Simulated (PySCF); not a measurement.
Cartesian coordinates in Å; atom numbers follow the order of the lines, from 1:
```xyz
22

In    0.3333    0.2751   -0.4801
C     2.3429   -0.1176    0.2817
C     2.3847   -0.4823    1.7634
H     2.9708    0.7639    0.0758
H     2.7541   -0.9419   -0.3262
H     3.4145   -0.6821    2.1073
H     1.9890    0.3234    2.4033
H     1.7932   -1.3852    1.9837
C    -0.3683    2.1927   -1.2579
C    -1.8088    2.1872   -1.7515
H     0.3282    2.4903   -2.0608
H    -0.2246    2.9362   -0.4548
H    -2.1216    3.1724   -2.1394
H    -1.9641    1.4599   -2.5649
H    -2.5179    1.9197   -0.9513
C    -1.1422   -1.3486   -0.4912
Si   -1.3165   -2.2582    1.1271
H    -2.1104   -0.9207   -0.7993
H    -0.8335   -2.0658   -1.2722
H    -0.0606   -3.0094    1.4487
H    -1.5640   -1.3033    2.2586
H    -2.4421   -3.2507    1.1431
```

Geometry: PBE0-D3(BJ)/def2-SVP; GIAO shifts from PySCF 2.14, gas phase, scalar relativity only through the core potential, averaged over equivalent atoms.

At PBE0/pcSseg-1 (def2-TZVP on In) (234 basis functions, 2.8 min wall time (2.3 min CPU) on 1 thread of an AMD EPYC, shared host):
```csv
atoms,δ (ppm)
C2/C9,13.4
C3/C10,13.1
C16,-10.8
H20/H21/H22,4.21
H6/H7/H8/H13/H14/H15,1.37
H4/H5/H11/H12,0.84
H18/H19,-0.11
Si17,-68.8
```

References, each an isolated molecule treated in the same way: ¹³C (σref 184.41) and ¹H (σref 31.27) and ²⁹Si (σref 351.99) against TMS.

**Question.** Predict the values at KT2/pcSseg-1 (def2-TZVP on In) on the same geometry.

**Answer.** 
```
               atoms  δ at KT2/pcSseg-1 (def2-TZVP on In)  change
               C2/C9                                 19.2    +5.8
              C3/C10                                 14.3    +1.2
                 C16                                 -6.4    +4.4
         H20/H21/H22                                 4.30   +0.09
H6/H7/H8/H13/H14/H15                                 1.45   +0.08
       H4/H5/H11/H12                                 1.11   +0.27
             H18/H19                                 0.15   +0.26
                Si17                                -72.0    -3.2
```

References, each an isolated molecule treated in the same way: TMS for ¹³C (σ = 183.22 ppm), ¹H (σ = 31.18 ppm), ²⁹Si (σ = 361.05 ppm).

The largest change is at C2/C9 (carbon bonded to C, In, 2 H). Cost: 234 basis functions, 3.6 min wall time (3 min CPU) on 1 thread of an AMD EPYC, shared host. The order of the carbon signals is the same at both levels.

In is described by an effective core potential, so it has no shielding of its own here; spin–orbit effects on the atoms bonded to it, which can be large, are absent, and the values of these neighbours are rough.
